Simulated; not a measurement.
Species: S13+. Configuration: [He] 2s1.

Calculated with a radial shooting solver on a logarithmic mesh with Libxc functionals: non-relativistic Kohn-Sham, PBE, spin-polarised, spherical densities, point nucleus; open shells are filled with parallel spins first.

Energy parts (hartree):
total: -271.89687
kinetic: 271.83820
electron-nucleus: -559.47038
Hartree: 26.80673
exchange-correlation: -11.07142

Orbitals (lengths in bohr, moments of r in powers of bohr; r(max) is where P^2 peaks; r(90%) holds 90 % of the orbital's charge):
orbital,occ.,eigenvalue (hartree),r(max),r(90%)
1s up,1,-111.6048,0.06350,0.172
1s down,1,-111.4553,0.06353,0.172
2s up,1,-25.08384,0.3510,0.620
2p up,0,-24.04882,0.2802,0.562
3s up,0,-10.55176,0.9007,1.35
3d up,0,-10.11530,0.6470,1.14

The highest occupied level is 2s up at -682.57 eV. The density falls to 0.001 e/bohr^3 at r = 1.06 bohr. For comparison, the ionisation energy in NIST's Atomic Spectra Database is 706.99 eV (theoretical). In exact Kohn-Sham theory the highest level is minus the ionisation energy, but local and semilocal functionals leave it too shallow, through self-interaction and a potential that decays too fast; potentials with the right tail come closer. Virial ratio -V/T = 2.00022.

The calculation behind this took 0.06 s of wall time on one thread (processor not recorded).
